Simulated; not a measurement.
Computed with an electronic-structure code.

A structure relaxed at PBE0-D4/def2-TZVP, charge 0, multiplicity 1:

```xyz
12

O     2.157   -2.025   -0.227
C     1.326   -1.245   -0.139
Re   -0.080    0.076    0.008
Br   -1.981    1.860    0.208
C     1.057    1.305    1.123
O     1.683    2.008    1.750
C    -0.818   -0.755    1.686
O    -1.244   -1.209    2.630
C     0.515    1.039   -1.655
O     0.836    1.592   -2.587
C    -1.360   -1.021   -1.091
O    -2.091   -1.625   -1.707
```

Problem. Give its formula and SMILES.

Solution. C5BrO5Re, `[O+]#[C][Re-5]([Br])([C]#[O+])([C]#[O+])([C]#[O+])[C]#[O+]`.

Problem. Point group (tolerance 0.08 Å, 0.16 Å for H)?

Solution. C4v.

Problem. Summarise the bond lengths by kind.

Solution. 5 × C–O 1.131 to 1.143 Å; 5 × C–Re 1.935 to 2.012 Å; 1 × Br–Re 2.615 Å.

Wall time of a run on this molecule: PBE0-D4/def2-TZVP vibrational analysis, 4.1 min. It ran on one NVIDIA H100 GPU, with 4 threads of AMD EPYC 7R13. Shared host and GPU; development build.
